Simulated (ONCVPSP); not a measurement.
**Cd (Z = 48) ONCV: all-electron and pseudo phase curves**

cadmium (Cd), optimised norm-conserving Vanderbilt (ONCV), made with ONCVPSP 4.0.1 (PBEsol, scalar-relativistic). Core [Ar] 3d10, reference 4s2 4p6 4d10 5s1.5 5p0.5. Waves: 4s+5s: rc 1.40 bohr, ncon 3, nbas 7, qcut 8.5 1/bohr, 2 projectors; 4p+5p: rc 1.75 bohr, ncon 4, nbas 9, qcut 6.8 1/bohr, 2 projectors; 4d: rc 1.40 bohr, ncon 4, nbas 9, qcut 9.6 1/bohr, local. Local part: the d channel. Core correction: Teter function fitted to the true core (icmod 2), fcfact 0.5.

The phase is arctan(r·R′/R) of the radial function R(r), unwrapped; energies in Ha, scanned from -5 to 5 Ha. A pole is an energy at which the radial function vanishes at the test radius. The pseudo phase is shifted by a multiple of π to meet the all-electron one at the reference energy, and phase errors are pseudo minus all-electron; the curves can meet again beyond the range given. Levels narrower than the energy grid can be missing from the lists of poles.

For each channel, where are the poles, and over which energies does the pseudopotential scatter like the atom?

```json
{"channel": "s", "radius (bohr)": "1.42", "reference energy (Ha)": "-0.23", "poles, all-electron": "-3.27", "poles, pseudo": "-3.27", "unbroken range about the reference energy with phases within 0.05 rad": "the whole range", "phase error 1 Ha above the reference energy (rad)": "+0.000"}
{"channel": "p", "radius (bohr)": "1.78", "reference energy (Ha)": "-0.06", "poles, all-electron": "-2.28", "poles, pseudo": "-2.28", "unbroken range about the reference energy with phases within 0.05 rad": "the whole range", "phase error 1 Ha above the reference energy (rad)": "+0.001"}
{"channel": "d", "radius (bohr)": "1.42", "reference energy (Ha)": "-0.47", "poles, all-electron": "1.14", "poles, pseudo": "1.15", "unbroken range about the reference energy with phases within 0.05 rad": "below 4.9", "phase error 1 Ha above the reference energy (rad)": "+0.001"}
```

Phases in the s channel:

```tsv
E (Ha)	all-electron	pseudo
-4.96	0.484	0.485
-4.72	-0.017	-0.016
-4.48	-0.634	-0.634
-4.24	-1.054	-1.054
-4.00	-1.284	-1.284
-3.76	-1.419	-1.419
-3.52	-1.506	-1.506
-3.28	-1.569	-1.569
-3.04	-1.616	-1.616
-2.80	-1.655	-1.655
-2.56	-1.689	-1.689
-2.32	-1.719	-1.719
-2.08	-1.747	-1.747
-1.84	-1.774	-1.774
-1.60	-1.800	-1.800
-1.36	-1.828	-1.828
-1.12	-1.857	-1.857
-0.88	-1.888	-1.888
-0.64	-1.922	-1.922
-0.40	-1.960	-1.960
-0.16	-2.004	-2.004
0.08	-2.056	-2.056
0.32	-2.118	-2.118
0.56	-2.193	-2.193
0.80	-2.288	-2.287
1.04	-2.407	-2.407
1.28	-2.560	-2.559
1.52	-2.752	-2.751
1.76	-2.983	-2.982
2.00	-3.237	-3.235
2.24	-3.486	-3.482
2.48	-3.702	-3.699
2.72	-3.878	-3.875
2.96	-4.016	-4.013
3.20	-4.123	-4.121
3.44	-4.208	-4.206
3.68	-4.276	-4.274
3.92	-4.331	-4.329
4.16	-4.377	-4.375
4.40	-4.415	-4.414
4.64	-4.447	-4.446
4.88	-4.476	-4.475
```

Time and hardware: the ONCVPSP run behind this took 2.8 s of wall time on one thread (processor not recorded).
